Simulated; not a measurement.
Isolated molecules relaxed with PBE0-D4/def2-TZVP; ΔE leaves out vibrations. CCSD(T)/CBS adds triple-zeta CCSD(T) − MP2 to the extrapolated MP2 energy (def2 sets, frozen cores). This one scheme is used for every species. Functionals use def2-TZVPP. B3LYP here is the variant with VWN-RPA as its local correlation; programs differ in this. For Br, Ge outer-core shells are correlated without core-valence functions, which leaves a few kJ/mol of doubt a bond. Scalar relativity is left out up to krypton. One conformer a species, not always the lowest.

`C[O][GeH2][Br]` + H–F → `[F][GeH2][Br]` + CH₃OH  (ligand exchange at a Ge–O bond)

`C[O][GeH2][Br]`:

Cartesian coordinates in Å:
```
C 1.031 -0.839 0.548
O -0.354 -0.684 0.328
Ge -0.888 0.785 -0.502
Br -3.162 0.579 -0.648
H 1.600 -0.866 -0.391
H 1.442 -0.041 1.180
H 1.180 -1.790 1.062
H -0.551 2.023 0.343
H -0.298 0.833 -1.921
```

H–F:

Z-matrix (Å, degrees):
```
F
H 1 0.920
```

`[F][GeH2][Br]`:

Cartesian coordinates in Å:
```
F 1.069 -1.284 -0.330
Ge -0.109 -0.092 0.103
Br 0.514 1.852 -0.925
H -0.026 0.086 1.619
H -1.448 -0.562 -0.467
```

CH₃OH:

```xyz
6

C    -0.079    0.286    0.197
O     0.662   -0.838   -0.218
H     0.448    0.722    1.046
H    -1.092    0.021    0.526
H    -0.154    1.050   -0.587
H     0.215   -1.240   -0.964
```

```tsv
level	ΔE (kcal/mol)	difference from CCSD(T)/CBS
PBE-D4	-8.5	-2.0
BLYP-D4	-8.9	-2.4
PBE0-D4	-8.1	-1.6
ωB97X-V	-9.0	-2.5
revPBE	-10.4	-3.9
PBE0	-9.2	-2.7
B3LYP	-10.5	-4.0
r2SCANh	-9.2	-2.7
r2SCAN0	-8.9	-2.4
LC-ωPBE	-9.7	-3.2
RPA@PBE/def2-TZVPP	-6.9	-0.4
HF/def2-SVP	-11.7	-5.2
MP2/def2-TZVPP	-5.8	0.7
HF/def2-QZVPP	-11.3	-4.8
HF/CBS(def2)	-11.3	-4.8
CCSD/CBS(def2)	-7.0	-0.5
CCSD(T)/CBS	-6.5	0
```

Largest T1 diagnostic among the species: 0.010.

The D4 term adds +1.8 kcal/mol with B3LYP and +1.0 kcal/mol with PBE0; it sums over pairs of atoms, weighted by their polarisabilities, and B3LYP, whose exchange is more repulsive, gets the larger term. From BLYP to BHLYP (50 % exact exchange), in def2-TZVPP and without D4, ΔE moves by +0.9 kcal/mol.

CCSD(T)/CBS has its own doubt, a few kJ/mol and more with outer-core shells, so smaller differences from it don't rank the levels.

Wall times of runs on species here (2 to 9 atoms): BLYP-D4/def2-TZVPP single point (4 runs), 0.15 to 2 s each on 2 to 4 threads; PBE0-D4/def2-TZVPP single point (4 runs), 0.15 to 3.3 s each on 2 to 4 threads; LC-wPBE/def2-TZVPP single point, 2.8 s on 4 threads; PBE0-D4/def2-TZVP relaxation (4 runs), 0.76 to 23 s each on 2 to 4 threads; CCSD(T)/def2-TZVPP single point (4 runs), 0.25 s to 2.8 min each on 2 to 4 threads; PBE0-D4/def2-TZVP vibrational analysis (4 runs), 1.2 s to 2.3 min each on 2 to 4 threads. The processor was AMD EPYC 7B13 (where recorded). Some hosts were shared, and the program was a development build.
